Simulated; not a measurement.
The numbers below are computed, except where a source is named.
Polarisability of the protactinium ion Pa2+, [Rn] 5f2 6d1, at imaginary frequency. Level of theory: scalar-relativistic Kohn-Sham, LB94 model potential, spin-unpolarised, spherical densities, finite nucleus; Fermi nuclear charge, rms radius 5.6995 fm (a radial shooting solver on a logarithmic mesh with Libxc functionals). Response by self-consistent Sternheimer equations with the Hartree and adiabatic LDA kernel, the relativistic mass of each level held fixed and spin-orbit coupling left out.

| w (hartree) | alpha1(iw) (bohr^3) |
|---|---|
| 0.00266 | 19.58 |
| 0.0143 | 19.51 |
| 0.0360 | 19.15 |
| 0.0697 | 18.26 |
| 0.118 | 16.83 |
| 0.186 | 15.01 |
| 0.280 | 13.03 |
| 0.413 | 10.97 |
| 0.605 | 8.793 |
| 0.892 | 6.521 |
| 1.35 | 4.332 |
| 2.12 | 2.520 |
| 3.59 | 1.246 |
| 6.94 | 0.4707 |
| 17.5 | 0.1079 |

Static values: alpha1 = 19.59 bohr^3 (2.902 angstrom^3; uncoupled 31.74). C6 = 152.1, triple-dipole C9 = 1844 atomic units. One-pole (London) frequency 4 C6 / (3 alpha1^2) = 0.529 hartree, against 0.715 for minus the highest occupied eigenvalue.

Time and hardware: the calculation behind this took 0.87 s on one thread (processor not recorded).
